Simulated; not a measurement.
Values are calculated unless marked as measured or tabulated.
Removal energies from the hassium ion Hs10+, [Hg] 5f14 6p(1/2: 2, 3/2: 2), by Delta-SCF beside the eigenvalue of the level emptied. Level of theory: Dirac Kohn-Sham, BLYP, spin-unpolarised, spherical densities, finite nucleus; Fermi nuclear charge, rms radius of each element as measured or else 0.836 A^(1/3) + 0.57 fm (a radial shooting solver on a logarithmic mesh with Libxc functionals). Sub-shells are occupied by j as written (lower j first in brackets).

[
 {"removed from": "6p3/2", "final configuration": "[Hg] 5f14 6p(1/2: 2, 3/2: 1)", "Delta-SCF (eV)": "184.46", "-eigenvalue (eV)": "175.47"},
 {"removed from": "5f7/2", "final configuration": "[Hg] 5f(5/2: 6, 7/2: 7) 6p(1/2: 2, 3/2: 2)", "Delta-SCF (eV)": "196.36", "-eigenvalue (eV)": "183.80"},
 {"removed from": "5f5/2", "final configuration": "[Hg] 5f(5/2: 5, 7/2: 8) 6p(1/2: 2, 3/2: 2)", "Delta-SCF (eV)": "201.22", "-eigenvalue (eV)": "188.50"},
 {"removed from": "6p1/2", "final configuration": "[Hg] 5f14 6p(1/2: 1, 3/2: 2)", "Delta-SCF (eV)": "221.30", "-eigenvalue (eV)": "211.06"}
]

Run times: 5 timed runs behind this needed 0.24 to 0.27 s of wall time each (median 0.26 s), on one thread (processor not recorded).
